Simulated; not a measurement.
All-electron atom: the gold ion Au2+ in [Kr] 4d10 4f14 5s2 5p5 5d10 (not the ground configuration).

Calculated with a radial shooting solver on a logarithmic mesh with Libxc functionals: scalar-relativistic Kohn-Sham, PW91, spin-unpolarised, spherical densities, finite nucleus; Fermi nuclear charge, rms radius 5.4371 fm.

Energy parts (hartree):
| part | energy |
|---|---|
| total | -19006.2934 |
| kinetic | 21253.3593 |
| electron-nucleus | -47213.7434 |
| Hartree | 7317.2975 |
| exchange-correlation | -363.2068 |

Orbitals (lengths in bohr, moments of r in powers of bohr; r(max) is where P^2 peaks):
orbital  occ.  eigenvalue (hartree)      <r>   r(max)       <r^4>
1s          2             -2968.371  0.01687  0.01042   4.248e-07
2s          2             -524.5261  0.07113  0.06018  0.00006226
2p          6             -453.7544  0.06424  0.04981  0.00005050
3s          2             -124.4939   0.1839   0.1697    0.002251
3p          6             -103.9546   0.1851   0.1690    0.002473
3d         10             -81.96498   0.1677   0.1376    0.001901
4s          2             -27.72618   0.4071   0.3827     0.05047
4p          6             -20.98776   0.4335   0.4028     0.06746
4d         10             -12.88370   0.4582   0.4103     0.09333
5s          2              -4.85237   0.9232   0.8464       1.325
4f         14              -3.88558   0.4977   0.3754      0.1842
5p          5              -3.05233    1.063   0.9494       2.456
5d         10              -1.04447    1.474    1.190       11.35

The highest occupied level is 5d at -28.421 eV. The density falls to 0.001 e/bohr^3 at r = 3.50 bohr. The electron density at the nucleus is 2.302e+06 e/bohr^3 (large components only). Summed over all electrons, <r^2> = 42.65 bohr^2, which gives a Langevin (diamagnetic) susceptibility term of -33.8 x 10^-6 cm^3/mol.

The calculation behind this took 0.14 s of wall time on one thread (processor not recorded).
